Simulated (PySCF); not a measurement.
This PySCF input asks for the NMR shieldings of SMILES F[SiH2][C@H](CF)[GeH3], C₂H₈F₂GeSi; the geometry comes from GFN2-xTB.

```python
import basis_set_exchange as bse
import numpy as np
from pyscf import gto, dft
from pyscf.prop import nmr

atoms = """
F    -2.330033    0.133655    0.482593
C    -1.312555   -0.755192    0.172574
C     0.017962   -0.106364    0.486738
Ge   -0.112495    1.792386   -0.079954
Si    1.464480   -1.018127   -0.323115
F     1.305545   -2.571707    0.087251
H    -1.497052   -1.663947    0.752320
H    -1.422666   -0.969862   -0.894672
H     0.158288   -0.108860    1.571578
H     1.237835    2.441229   -0.020381
H    -1.041860    2.570108    0.789267
H    -0.589818    1.875279   -1.494722
H     2.744693   -0.599881    0.225072
H     1.377000   -1.019189   -1.776714
"""
names = dict.fromkeys(["F", "C", "Ge", "Si", "H"], "pcSseg-1")
basis = {el: gto.basis.parse(bse.get_basis(n, elements=[el], fmt="nwchem")) for el, n in names.items()}
mol = gto.M(atom=atoms, basis=basis, charge=0, verbose=0)
mf = dft.RKS(mol, xc="PBE0")
mf.grids.level = 2
mf.grids.alignment = dft.numint.BLKSIZE   # the property module wants whole blocks of grid points
mf.conv_tol = 1e-9
mf.kernel()

calc = nmr.RKS(mf)   # GIAO
C = mf.mo_coeff
Co = C[:, mf.mo_occ > 0]
resp = mf.gen_response(singlet=True, hermi=2)
def vind(x):   # induced exchange potential for any number of trial vectors
    d = np.einsum("pi,xij,qj->xpq", C, 2 * x.reshape(-1, C.shape[1], Co.shape[1]), Co, optimize=True)
    return np.einsum("xpq,pi,qj->xij", resp(d - d.transpose(0, 2, 1)), C, Co, optimize=True).ravel()
mo1, _ = nmr.rhf.solve_mo1(calc, with_cphf=vind)
sigma = calc.kernel(mo1)
for i, s in enumerate(sigma):   # ppm
    w = np.linalg.eigvalsh((s + s.T) / 2)
    print("%2d %-2s iso %8.1f  s11 %8.1f  s22 %8.1f  s33 %8.1f" % (i, mol.atom_pure_symbol(i), w.mean(), *w))
```

**Question.** What does it print?

**Answer.** 
```
 0 F  iso    388.3  s11    340.4  s22    363.8  s33    460.6
 1 C  iso    101.0  s11     61.3  s22     85.3  s33    156.5
 2 C  iso    167.4  s11    139.8  s22    177.2  s33    185.1
 3 Ge iso   1591.8  s11   1513.1  s22   1580.9  s33   1681.4
 4 Si iso    343.8  s11    290.1  s22    340.7  s33    400.4
 5 F  iso    388.8  s11    357.9  s22    383.4  s33    425.1
 6 H  iso     26.4  s11     20.8  s22     27.4  s33     30.9
 7 H  iso     26.9  s11     21.8  s22     27.7  s33     31.2
 8 H  iso     29.7  s11     26.3  s22     27.3  s33     35.4
 9 H  iso     28.4  s11     21.7  s22     23.4  s33     40.2
10 H  iso     27.9  s11     20.7  s22     23.2  s33     39.6
11 H  iso     28.3  s11     21.9  s22     23.1  s33     39.8
12 H  iso     26.5  s11     22.4  s22     25.6  s33     31.6
13 H  iso     26.6  s11     22.5  s22     26.4  s33     30.9
```

These numbers come from an equivalent density-fitted implementation of the same equations, which agrees with the script to about 0.01 ppm for H and up to a few tenths of a ppm for heavy atoms, so last digits may differ.

Relativistic effects, spin–orbit coupling among them, are left out; they matter for Ge and for the light atoms bonded to it.

Size and cost of the density-fitted run: 173 basis functions, 50 s wall time on 1 thread of an Intel Xeon, shared host; peak memory 0.89 GiB.
